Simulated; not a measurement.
`N#C[Si](C#N)(C#N)C#N` + `[SH][GeH3]` → `N#[C][GeH2][SH]` + `N#C[SiH](C#N)C#N` at 600 K and 1 bar (formal exchange of groups at a C–Si bond).

Gas-phase electronic energies from the program, PBE0-D4/def2-TZVP geometries. CBS: MP2 limit from def2 TZ/QZ plus the TZ coupled-cluster correction, frozen cores. For Ge outer-core shells are correlated without core-valence functions, which leaves a few kJ/mol of doubt a bond. Scalar relativity is left out up to krypton. One conformer a species, not always the lowest.

```csv
species,CCSD(T)/CBS energy (Eh),H − E (kJ/mol),S (J/(mol·K))
`N#C[Si](C#N)(C#N)C#N`,-660.04610,167.8,504.9
`[SH][GeH3]`,-2476.30083,123.6,342.5
`N#[C][GeH2][SH]`,-2568.44773,139.1,407.8
`N#C[SiH](C#N)C#N`,-567.90600,153.6,450.8
```

H − E and S are ideal-gas, rigid-rotor, harmonic terms from PBE0-D4/def2-TZVP, for one conformer and one mirror image of each species. 1 Eh = 2625.50 kJ/mol, R = 8.31446 J/(mol·K).

**Question.** By hand: ΔE, ΔH, ΔS and ΔG.

**Answer.** ΔE = (-2568.44773) + (-567.90600) − (-660.04610) − (-2476.30083) = -0.00680 Eh = -17.9 kJ/mol. Δ(H − E) = 139.1 + 153.6 − 167.8 − 123.6 = 1.3, so ΔH = -16.6 kJ/mol. ΔS = 407.8 + 450.8 − 504.9 − 342.5 = 11.2 J/(mol·K). ΔG = -16.6 − 600 × (11.2)/1000 = -23.3 kJ/mol.

**Question.** By hand: the equilibrium constant, and the temperature at which ΔG would vanish if ΔH and ΔS stayed fixed.

**Answer.** log₁₀ K = −ΔG/(RT ln 10) = 2.0. ΔH and −TΔS have one sign here, so there is no such temperature.

TΔS isn't small against ΔH here. A doubt of 5 kJ/mol in ΔE shifts log₁₀ K by 0.4 here. Other conformers and mirror images would add mixing entropy, several J/(mol·K) or more a flexible species. These are equilibria of isolated gas molecules and say nothing of rates. Largest T1 diagnostic: 0.015 (customary marks: 0.02 for closed shells, 0.045 for open ones).

ΔS is within the doubt of such terms, so its sign, and with it that verdict, could turn.

Wall-clock times of runs on species here (6 to 9 atoms): PBE0-D4/def2-TZVP relaxation (4 runs), 8.5 to 29 s each on 2 to 4 threads, plus one NVIDIA H100 GPU for one of the runs; PBE0-D4/def2-TZVP vibrational analysis (4 runs), 33 s to 2.1 min each on 2 to 4 threads, plus one NVIDIA H100 GPU for one of the runs. They ran on various AMD EPYC, Arm Neoverse and Intel Xeon processors (where recorded). Some hosts and some GPUs were shared with other jobs. The program was a development build.
